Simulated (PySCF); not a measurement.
Compounds:

A. cyclohexane (SMILES C1CCCCC1)
B. SMILES CC(C)(C)c1ccncc1
C. SMILES C1(F)=C(C)C/1=C/C(F)(F)F

Spectrum 1. 1H NMR (400 MHz, computed): δ 8.92 (d, 2H), 7.37 (d, 2H), 1.34 (s, 9H). 13C{1H} NMR (computed): δ 165.1 (C), 155.9 (CH), 125.3 (CH), 36.6 (C), 32.7 (CH3).

Spectrum 2. 1H NMR (400 MHz, computed): δ 4.33 (m, 1H), 2.24 (s, 3H). 13C{1H} NMR (computed): δ 161.6 (C), 135.2 (C), 130.4 (C), 116.4 (C), 73.2 (CH), 9.4 (CH3).

Spectrum 3. 1H NMR (400 MHz, computed): δ 1.47 (s, 12H). 13C{1H} NMR (computed): δ 30.9 (CH2).

Theoretical values (PySCF 2.14): GIAO PBE0/pcSseg-1 shieldings, B3LYP/pcJ-1 coupling constants (spin–dipole term left out of most H,H and C,H couplings), GFN2-xTB structure. One conformer, averaged over atoms made equivalent by symmetry, fast rotation or ring inversion, non-relativistic, gas phase.

Shifts are taken against calculated references (same method and geometry level): 1H and 13C vs TMS. Multiplet labels drop J under 1 Hz and among equivalent protons, and merge close values. Unscaled 3J(H,H) run several per cent high. Splittings of carbon signals by F and P are missing where no couplings were computed. Where no couplings were computed, multiplicities follow the n + 1 count of equivalent neighbours, and m marks all less simple cases (inequivalent or close neighbours, rings, F or P nearby). Shifts are as computed. Against solution values, carbons near 30 ppm lie about +3 ppm off and those near 130 ppm about +5 ppm. Of 1211 compounds with measured shifts, 218 miss one by over three times the rms of a fit or turn the order of signals round; such compounds aren't used in these exercises.

Problem. Which spectrum belongs to which compound?

Solution. 1–B, 2–C, 3–A.

- Spectrum 1 (B): 5 13C signals; δC 155.9 is an aromatic CH next to a ring nitrogen; δC 36.6 is a quaternary sp3 carbon on an aromatic ring.
- Spectrum 2 (C): 6 13C signals; δC 161.6 is a fully substituted alkene carbon; δC 135.2 is a CF3 carbon.
- Spectrum 3 (A): a single 13C signal, at 30.9 ppm (sp3 CH2 in a ring); δH 1.47 is the hydrogen on an sp3 CH2 in a ring.

Wall-clock times: PBE0/pcSseg-1 NMR shielding (3 runs, 14 to 23 atoms), 17 to 91 s each; B3LYP/pcJ-1 indirect spin-spin coupling (18 atoms), 62 s. They ran on one thread of Arm Neoverse V1 (where recorded). The times give a sense of scale, and aren't a controlled comparison. Some hosts were shared with other jobs.
